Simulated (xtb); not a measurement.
Input for xtb (TMEDA set to a triplet, an excited state; its ground state is a closed-shell singlet):
```
$ xtb mol.xyz --gfn 0 --uhf 2 --alpb acetone --json

# file mol.xyz
24

C      2.41240000    -1.09460000     0.97750000
N      1.34980000    -0.27300000     0.44100000
C      1.86760000     0.93370000    -0.16730000
C      0.51700000    -1.04020000    -0.46510000
C     -0.68000000    -0.25830000    -1.01810000
N     -1.30650000     0.61790000    -0.04710000
C     -1.76190000    -0.09170000     1.12920000
C     -2.37730000     1.37450000    -0.65780000
H      2.98100000    -0.51240000     1.70130000
H      1.98200000    -1.95600000     1.48840000
H      3.10470000    -1.46230000     0.20110000
H      1.03490000     1.59190000    -0.39930000
H      2.44490000     0.73210000    -1.08520000
H      2.51830000     1.43740000     0.54630000
H      0.15820000    -1.91350000     0.08710000
H      1.09680000    -1.41460000    -1.33220000
H     -0.35230000     0.36710000    -1.85340000
H     -1.39960000    -0.99750000    -1.42300000
H     -0.89800000    -0.50100000     1.64530000
H     -2.26120000     0.61180000     1.79430000
H     -2.46660000    -0.90510000     0.88770000
H     -3.19590000     0.73580000    -1.03100000
H     -1.98270000     1.94980000    -1.49550000
H     -2.78580000     2.06820000     0.07570000
```

Problem. Give the total energy at the level GFN0-xTB with ALPB(acetone) (xtb).

Solution. -27.299553 Ha

Problem. Estimate the partial charges in atom order that GFN0-xTB with ALPB(acetone) returns for this input.

Solution. C1 -0.02, N2 -0.56, C3 0.00, C4 0.13, C5 0.13, N6 -0.56, C7 0.00, C8 -0.02, H9 0.07, H10 0.06, H11 0.05, H12 0.10, H13 0.05, H14 0.07, H15 0.03, H16 0.01, H17 0.03, H18 0.01, H19 0.10, H20 0.07, H21 0.05, H22 0.05, H23 0.06, H24 0.07
